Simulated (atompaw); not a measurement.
**neptunium PAW (atompaw): all-electron and pseudo phase curves**

```
Element                 : Np (Z = 93)
Generator               : atompaw 4.2.0.5
Type                    : PAW
Functional              : LDA (PW92)
Relativity              : scalar-relativistic
Frozen core             : [Xe] 4f14 5d10
Valence charge          : 15
Reference configuration : 5f3 6s2 6p6 6d2 7s2 7p0
Partial waves           : 6s (bound): rc 1.60 bohr; 7s (bound): rc 3.00 bohr; 6p (bound): rc 2.25 bohr; 7p (bound, empty): rc 2.35 bohr; 6d (bound): rc 3.00 bohr; 6d channel at 1 Ry: rc 3.00 bohr; 5f (bound): rc 3.00 bohr; 5f channel at 3.5 Ry: rc 3.00 bohr
Local potential         : troulliermartins scheme with l = 4 at -0.5 Ry, radius 2.70 bohr
Core correction         : smooth core density matched at 2.80 bohr
Augmentation charge     : besselshape compensation charge, radius 2.50 bohr; PAW radius 3.00 bohr; waves and projectors: custom polynom vanderbiltortho
```

The phase is arctan(r·u′/u) with u = r·R(r), unwrapped; energies in Ry, scanned from -6 to 5 Ry. A pole is an energy at which the radial function vanishes at the test radius. The pseudo phase is shifted by a multiple of π to meet the all-electron one at the reference energy, and phase errors are pseudo minus all-electron; the curves can meet again beyond the range given. Levels narrower than the energy grid can be missing from the lists of poles.

```tsv
channel	radius (bohr)	reference energy (Ry)	poles, all-electron	poles, pseudo	unbroken range about the reference energy with phases within 0.05 rad	phase error 1 Ry above the reference energy (rad)
s	3.02	-0.36	-3.86, 2.19	-3.86, 1.37, 3.99	below 0.9	-0.038
p	3.02	-0.10	-1.74, 3.97	-1.74, 3.95	the whole range	+0.000
d	3.02	-0.24	0.68	0.68	the whole range	-0.000
f	3.02	-0.56	-0.49, 3.69	-0.48, 3.70	-0.6 to 0.1	+0.073
```

Phases in the f channel:

```json
{"E (Ry)": "-6.00", "all-electron": "1.440", "pseudo": "1.443"}
{"E (Ry)": "-5.76", "all-electron": "1.437", "pseudo": "1.441"}
{"E (Ry)": "-5.52", "all-electron": "1.435", "pseudo": "1.439"}
{"E (Ry)": "-5.28", "all-electron": "1.432", "pseudo": "1.436"}
{"E (Ry)": "-5.04", "all-electron": "1.429", "pseudo": "1.433"}
{"E (Ry)": "-4.80", "all-electron": "1.425", "pseudo": "1.430"}
{"E (Ry)": "-4.56", "all-electron": "1.422", "pseudo": "1.427"}
{"E (Ry)": "-4.32", "all-electron": "1.418", "pseudo": "1.424"}
{"E (Ry)": "-4.08", "all-electron": "1.414", "pseudo": "1.420"}
{"E (Ry)": "-3.84", "all-electron": "1.409", "pseudo": "1.416"}
{"E (Ry)": "-3.60", "all-electron": "1.405", "pseudo": "1.412"}
{"E (Ry)": "-3.36", "all-electron": "1.399", "pseudo": "1.407"}
{"E (Ry)": "-3.12", "all-electron": "1.393", "pseudo": "1.402"}
{"E (Ry)": "-2.88", "all-electron": "1.387", "pseudo": "1.397"}
{"E (Ry)": "-2.64", "all-electron": "1.379", "pseudo": "1.390"}
{"E (Ry)": "-2.40", "all-electron": "1.371", "pseudo": "1.383"}
{"E (Ry)": "-2.16", "all-electron": "1.361", "pseudo": "1.374"}
{"E (Ry)": "-1.92", "all-electron": "1.349", "pseudo": "1.364"}
{"E (Ry)": "-1.68", "all-electron": "1.334", "pseudo": "1.352"}
{"E (Ry)": "-1.44", "all-electron": "1.315", "pseudo": "1.335"}
{"E (Ry)": "-1.20", "all-electron": "1.286", "pseudo": "1.310"}
{"E (Ry)": "-0.96", "all-electron": "1.232", "pseudo": "1.263"}
{"E (Ry)": "-0.72", "all-electron": "1.008", "pseudo": "1.061"}
{"E (Ry)": "-0.48", "all-electron": "-1.587", "pseudo": "-1.575"}
{"E (Ry)": "-0.24", "all-electron": "-1.778", "pseudo": "-1.748"}
{"E (Ry)": "0.00", "all-electron": "-1.846", "pseudo": "-1.804"}
{"E (Ry)": "0.24", "all-electron": "-1.904", "pseudo": "-1.847"}
{"E (Ry)": "0.48", "all-electron": "-1.971", "pseudo": "-1.893"}
{"E (Ry)": "0.72", "all-electron": "-2.064", "pseudo": "-1.953"}
{"E (Ry)": "0.96", "all-electron": "-2.212", "pseudo": "-2.039"}
{"E (Ry)": "1.20", "all-electron": "-2.478", "pseudo": "-2.180"}
{"E (Ry)": "1.44", "all-electron": "-2.980", "pseudo": "-2.451"}
{"E (Ry)": "1.68", "all-electron": "-3.642", "pseudo": "-3.014"}
{"E (Ry)": "1.92", "all-electron": "-4.088", "pseudo": "-3.754"}
{"E (Ry)": "2.16", "all-electron": "-4.321", "pseudo": "-4.189"}
{"E (Ry)": "2.40", "all-electron": "-4.452", "pseudo": "-4.398"}
{"E (Ry)": "2.64", "all-electron": "-4.535", "pseudo": "-4.512"}
{"E (Ry)": "2.88", "all-electron": "-4.594", "pseudo": "-4.585"}
{"E (Ry)": "3.12", "all-electron": "-4.637", "pseudo": "-4.635"}
{"E (Ry)": "3.36", "all-electron": "-4.672", "pseudo": "-4.672"}
{"E (Ry)": "3.60", "all-electron": "-4.702", "pseudo": "-4.702"}
{"E (Ry)": "3.84", "all-electron": "-4.728", "pseudo": "-4.727"}
{"E (Ry)": "4.08", "all-electron": "-4.753", "pseudo": "-4.748"}
{"E (Ry)": "4.32", "all-electron": "-4.777", "pseudo": "-4.768"}
{"E (Ry)": "4.56", "all-electron": "-4.802", "pseudo": "-4.786"}
{"E (Ry)": "4.80", "all-electron": "-4.829", "pseudo": "-4.804"}
```

The atompaw run behind this took 17 s of wall time on one thread (processor not recorded). Command: `atompaw < Np.input > Np.log`.
